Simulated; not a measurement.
The numbers below are computed, except where a source is named.
Polarisability of the neptunium ion Np+, [Rn] 5f4 6d1 7s1, at imaginary frequency. Code: a radial shooting solver on a logarithmic mesh with Libxc functionals. Model: scalar-relativistic Kohn-Sham, LDA (Slater exchange, VWN5 correlation), spin-polarised, spherical densities, finite nucleus; open shells are filled with parallel spins first (spin-orbit coupling, left out, can overturn this in heavy ions); Fermi nuclear charge, rms radius 5.7436 fm. Response by self-consistent Sternheimer equations with the Hartree and adiabatic LDA kernel, the relativistic mass of each level held fixed and spin-orbit coupling left out.

w (hartree)  alpha1(iw) (bohr^3)
0.00266                    64.59
0.0143                     64.16
0.0360                     61.89
0.0697                     55.86
0.118                      45.75
0.186                      34.13
0.280                      24.08
0.413                      16.72
0.605                      11.57
0.892                      7.817
1.35                       4.950
2.12                       2.813
3.59                       1.366
6.94                      0.5070
17.5                      0.1135

Static values: alpha1 = 64.61 bohr^3 (9.574 angstrom^3; uncoupled 107.0).

Run time: the run behind this needed 2.8 s on one thread (processor not recorded).
